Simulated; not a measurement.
Reactions of CH5ClFNSi, SMILES `NC(F)[SiH2]Cl`.

Calculated with an electronic-structure code (gas phase, PBE0-D4/def2-TZVP geometries, no zero-point term in ΔE). CBS: MP2 limit from def2 TZ/QZ plus the TZ coupled-cluster correction, frozen cores. This one scheme is used for every species. DFT in def2-TZVPP. For Ga outer-core shells are correlated without core-valence functions, which leaves a few kJ/mol of doubt a bond. Scalar relativity is left out up to krypton. One conformer a species, not always the lowest.

```
                                                           reaction  MP2/CBS(def2) (eV)  ωB97M-V (eV)
                    `NC(F)[SiH2]Cl` + `CC` → `CCC(N)F` + `[SiH3]Cl`               -0.02          0.00
         `NC(F)[SiH2]Cl` + `[GaH3]` → `F[CH]([GaH2])[SiH2]Cl` + NH₃               -0.33         -0.18
          `NC(F)[SiH2]Cl` + `O[SiH3]` → `NC(F)O[SiH3]` + `[SiH3]Cl`                0.22          0.14
          `NC(F)[SiH2]Cl` + `CNC(C)C` → `CC(C)N(C)[SiH2]Cl` + `NCF`               -1.01         -0.91
                      `NC(F)[SiH2]Cl` + H₂S → `NC(S)[SiH2]Cl` + H–F               -0.33         -0.03
      `NC(F)[SiH2]Cl` + `C=C[SiH3]` → `[SiH3]/C=C\[SiH2]Cl` + `NCF`               -0.22         -0.16
            `NC(F)[SiH2]Cl` + `N[SiH3]` → `[SiH3]N[SiH2]Cl` + `NCF`               -1.05         -0.97
    `NC(F)[SiH2]Cl` + `C=CN[SiH3]` → `C=CN([SiH3])[SiH2]Cl` + `NCF`               -0.89         -0.78
`NC(F)[SiH2]Cl` + `N[SiH2][SiH3]` → `[SiH3][SiH2]N[SiH2]Cl` + `NCF`               -1.06         -0.99
        `NC(F)[SiH2]Cl` + `CN[SiH3]` → `CN([SiH3])[SiH2]Cl` + `NCF`               -1.08         -0.98
```

Question: Give the CCSD(T)/CBS values in the same order. (Best estimate.)

Answer: the program gave: -0.03, -0.31, 0.17, -0.95, -0.19, -0.20, -1.02, -0.84, -1.03, -1.03 eV.

Largest T1 diagnostic: 0.013, for `[GaH3]`.

Wall times of runs on species here (2 to 19 atoms): PBE0-D4/def2-TZVPP single point (25 runs), 0.15 to 8 s each on 2 to 4 threads, plus one NVIDIA H100 GPU for 2 of the runs; PBE0-D4/def2-TZVP vibrational analysis (18 runs), 1.2 s to 6.3 min each on 2 to 4 threads, plus one NVIDIA H100 GPU for one of the runs. They ran on various AMD EPYC and Arm Neoverse processors (where recorded). Some hosts and some GPUs were shared, so the times are rough. The program was a development build.
